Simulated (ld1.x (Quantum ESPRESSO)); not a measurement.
# PBE ultrasoft dataset for plutonium (Pu), scalar-relativistic all-electron reference.

Pu (Z = 94), ultrasoft, made with ld1.x (Quantum ESPRESSO) 7.5 (PBE, scalar-relativistic). Core [Rn], reference 5f6 6d0 7s2 7p0. Waves: 7s (bound): rcut 3.40, rcutus 4.15 bohr; 7s channel at 1.2 Ry: rcut 3.40, rcutus 4.15 bohr; 7p (bound, empty): rcut 2.55, rcutus 3.40 bohr; 7p channel at 2.05 Ry: rcut 2.55, rcutus 3.40 bohr; 6d (bound, empty): rcut 3.75, rcutus 4.65 bohr; 6d channel at 1.9 Ry: rcut 3.75, rcutus 4.65 bohr; 5f (bound): rcut 1.25, rcutus 1.65 bohr; 5f channel at 3.45 Ry: rcut 1.25, rcutus 1.65 bohr. Local part: all-electron potential smoothed inside 4.30 bohr (lloc = -2). Core correction: a·sin(br)/r model core, default radius (core density twice the valence density). Augmentation charge: PSQ, inside the norm-conserving radii.

All-electron outer shells of the reference configuration (PBE, scalar-relativistic, ld1.x):

```tsv
shell	level (eV)	outermost node (bohr)	outermost maximum (bohr)
6s	-49.01	0.75	1.29
6p	-22.38	0.85	1.56
7s	-3.85	1.69	3.47
5f	-1.97	0.42	0.99
6d	-1.32	1.03	2.48
7p	-0.96	2.19	5.18
```

(1) Does this generation succeed?

## Answers

(1) No. ld1.x (Quantum ESPRESSO) 7.5 stopped with "chargeps: negative rho": the pseudo-density turned negative during the self-consistent test, most likely because a state had been found with a wrong node count and its wave set to zero before. Before that it printed "Warning: n=1, l=0 expected 0 nodes, found 1".

Cost: the calculation behind this lasted 0.37 s of wall time on one thread (processor not recorded).
